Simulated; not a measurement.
The numbers below are computed, except where a source is named.
Species: Sn XXXVI. Configuration: [He] 2s2 2p4 3s2 3p3 4s2 (not the ground configuration).

Level of theory: scalar-relativistic Kohn-Sham, MS2 meta-GGA, spin-polarised, spherical densities, finite nucleus; open shells are filled with parallel spins first (spin-orbit coupling, left out, can overturn this in heavy ions); meta-GGA in the generalised Kohn-Sham scheme; Fermi nuclear charge, rms radius 4.6519 fm (a radial shooting solver on a logarithmic mesh with Libxc functionals).

Energy parts (eV):
part                       energy
total                 -131561.242
kinetic                138664.438
electron-nucleus      -284471.087
Hartree                 16666.907
exchange-correlation    -2421.500

Orbitals (lengths in bohr, moments of r in powers of bohr; r(max) is where P^2 peaks):
orbital,occ.,eigenvalue (eV),<r>,<1/r>,r(max)
1s up,1,-31490.58,0.02902,53.13,0.01877
1s down,1,-31461.96,0.02900,53.16,0.01876
2s up,1,-6592.755,0.1220,12.50,0.1042
2s down,1,-6550.808,0.1223,12.45,0.1045
2p up,3,-6190.476,0.1060,11.97,0.08323
2p down,1,-6138.402,0.1063,11.93,0.08351
3s up,1,-2544.025,0.2952,5.068,0.2796
3s down,1,-2508.984,0.2970,5.028,0.2807
3p up,3,-2411.577,0.2853,4.883,0.2681
3p down,0,-2377.473,0.2870,4.860,0.2691
3d up,0,-2255.897,0.2501,4.714,0.2117
3d down,0,-2227.316,0.2510,4.700,0.2121
4s up,1,-1309.086,0.5594,2.633,0.5612
4s down,1,-1303.878,0.5610,2.634,0.5637
4p up,0,-1253.891,0.5566,2.559,0.5587
4p down,0,-1248.621,0.5583,2.561,0.5614

The highest occupied level is 4s down at -1303.9 eV. The configuration is held as typed, so some empty levels lie below it. The electron density at the nucleus is 2.005e+05 e/bohr^3 (large components only). Spin moment in Bohr magnetons: 5. The spin density at the nucleus is 49.00 e/bohr^3 (1s -89.85, 2s 96.31, 3s 45.91, 4s -3.38). The density falls to 0.001 e/bohr^3 at r = 1.21 bohr. Summed over all electrons, <r^2> = 1.277 bohr^2, which gives a Langevin (diamagnetic) susceptibility term of -1.01 x 10^-6 cm^3/mol.

The run behind this needed 0.15 s (wall time) on one thread (processor not recorded).
